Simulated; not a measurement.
Gas-phase electronic energies from the program, PBE0-D4/def2-TZVP geometries. CBS: MP2 limit from def2 TZ/QZ plus the TZ coupled-cluster correction, frozen cores. This one scheme is used for every species. DFT in def2-TZVPP. Scalar relativity is left out up to krypton. Each species was taken in one conformer, which may not be the lowest.

Consider the formal hydrolysis of the Si–Zn bond: `C[SiH](F)[ZnH]` + H₂O → `C[SiH](O)F` + `[ZnH2]`.

`C[SiH](F)[ZnH]`:

Cartesian coordinates in Å:
```
C 0.261 -0.153 -1.357
Si -0.215 0.634 0.270
F -1.753 1.128 0.138
Zn -0.051 -0.805 2.183
H 1.319 -0.434 -1.340
H -0.323 -1.054 -1.558
H 0.111 0.547 -2.183
H 0.595 1.881 0.424
H 0.057 -1.744 3.423
```

H₂O:

```xyz
3

O     0.236    0.282    0.127
H     0.486   -0.541   -0.299
H    -0.722    0.259    0.172
```

`C[SiH](O)F`:

Z-matrix (Å, degrees):
```
C
Si 1 1.851
H 1 1.093 2 110.5
H 1 1.093 2 110.6 3 -119.8
H 1 1.093 2 111.4 3 119.7
O 2 1.634 1 113.2 3 179.7
F 2 1.601 1 107.2 3 -59.2
H 2 1.477 1 113.7 3 59.6
H 6 0.958 2 119.0 1 51.4
```

`[ZnH2]`:

Cartesian coordinates in Å:
```
Zn 0.000 0.000 0.000
H -0.896 0.596 -1.108
H 0.896 -0.596 1.108
```

CCSD(T)/CBS gives -107.5 kJ/mol.

Task: Another level gave -112.6 kJ/mol. Which?
A. PBE-D4/def2-TZVPP
B. SCS-MP2/def2-TZVPP
C. r2SCAN-D4/def2-TZVPP
D. PBE0-D4/def2-TZVPP

Result: C. r2SCAN-D4 -112.6, SCS-MP2/def2-TZVPP -120.2, PBE0-D4 -98.8, PBE-D4 -92.0 kJ/mol.

Largest T1 diagnostic among the species: 0.016.

In def2-TZVPP, CCSD(T) changes the Hartree–Fock value by +16.6 kJ/mol (the triples alone add +2.0 kJ/mol) and MP2 changes it by +12.8 kJ/mol. From PBE to PBE0 (25 % exact exchange), in def2-TZVPP and without D4, ΔE moves by −7.0 kJ/mol.

CCSD(T)/CBS has its own doubt, a few kJ/mol, so smaller differences from it don't rank the levels.

Wall-clock times of runs on species here (3 to 9 atoms): PBE-D4/def2-TZVPP single point (4 runs), 0.25 to 2.5 s each on 2 to 4 threads; r2SCAN-D4/def2-TZVPP single point (4 runs), 0.45 to 3.9 s each on 2 to 4 threads; PBE0-D4/def2-TZVP relaxation (4 runs), 0.8 to 22 s each on 2 to 4 threads; CCSD(T)/def2-TZVPP single point (2 runs), 0.3 to 54 s each on 2 threads. The processor was Arm Neoverse V2 (where recorded). Some hosts were shared, and the program was a development build.
